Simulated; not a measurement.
All-electron atom: Cm2+ in [Rn] 5f7 7s1 (not the ground configuration).

Method: Dirac Kohn-Sham, PBEsol, spin-unpolarised, spherical densities, finite nucleus; open shells are shared between the two j in proportion to 2j + 1; Fermi nuclear charge, rms radius 5.8153 fm; computed with a radial shooting solver on a logarithmic mesh with Libxc functionals.

Energy parts (eV):
| part | energy |
|---|---|
| total | -852564.77 |
| kinetic | 1067906.43 |
| electron-nucleus | -2220961.14 |
| Hartree | 314371.20 |
| exchange-correlation | -13881.26 |

Orbitals (lengths in bohr, moments of r in powers of bohr; <r^-3> diverges for s and p1/2; r(max) is where P^2 peaks):
orbital  occ.  eigenvalue (eV)   <1/r>    r(max)  <r^-3>      <r^2>  small-component weight
1s1/2       2        -128337.2   132.3  0.007514       -  0.0002320                1.41e-01
2s1/2       2        -24381.00   33.80   0.04548       -   0.003392                3.34e-02
2p1/2       2        -23577.73   33.82   0.03202       -   0.002310                3.37e-02
2p3/2       4        -18841.14   23.94   0.04148   41280   0.003469                2.79e-02
3s1/2       2        -6252.676   12.24    0.1286       -    0.02197                1.16e-02
3p1/2       2        -5879.203   12.16    0.1187       -    0.01962                1.15e-02
3p3/2       4        -4775.748   9.545    0.1374   10430    0.02569                9.84e-03
3d3/2       4        -4180.860   9.450    0.1052    1865    0.01916                9.74e-03
3d5/2       6        -3962.427   8.946    0.1102    1398    0.02076                9.33e-03
4s1/2       2        -1646.055   5.255    0.2856       -     0.1010                4.26e-03
4p1/2       2        -1474.143   5.150    0.2810       -     0.1000                4.17e-03
4p3/2       4        -1180.188   4.250    0.3168    2818     0.1266                3.52e-03
4d3/2       4        -905.9658   4.075    0.3038   477.4     0.1245                3.30e-03
4d5/2       6        -852.6863   3.897    0.3139   347.8     0.1328                3.15e-03
4f5/2       6        -491.4958   3.647    0.2641   88.20     0.1232                2.81e-03
4f7/2       8        -477.1084   3.580    0.2685   82.06     0.1271                2.75e-03
5s1/2       2        -386.9657   2.365    0.5865       -     0.4217                1.43e-03
5p1/2       2        -317.7231   2.255    0.6004       -     0.4530                1.33e-03
5p3/2       4        -244.3458   1.915    0.6731   700.2     0.5737                1.10e-03
5d3/2       4        -142.4389   1.696    0.7191   100.2     0.7081                8.94e-04
5d5/2       6        -131.4787   1.627    0.7423   71.73     0.7587                8.42e-04
6s1/2       2         -71.1692  0.9971     1.235       -      2.022                3.53e-04
6p1/2       2         -50.5605  0.8878     1.339       -      2.503                2.85e-04
6p3/2       4         -38.4698  0.7452     1.538   109.5      3.369                2.11e-04
5f5/2       3         -22.9058   1.113    0.9103   9.151      1.739                4.25e-04
5f7/2       4         -21.4911   1.083    0.9285   8.263      1.848                4.05e-04
7s1/2       1         -16.6387  0.3874     2.955       -      11.87                6.17e-05

The highest occupied level is 7s1/2 at -16.639 eV. Summed over all electrons, <r^2> = 62.80 bohr^2, which gives a Langevin (diamagnetic) susceptibility term of -49.7 x 10^-6 cm^3/mol.

Run time: the run behind this took 0.22 s (wall time) on one thread (processor not recorded).
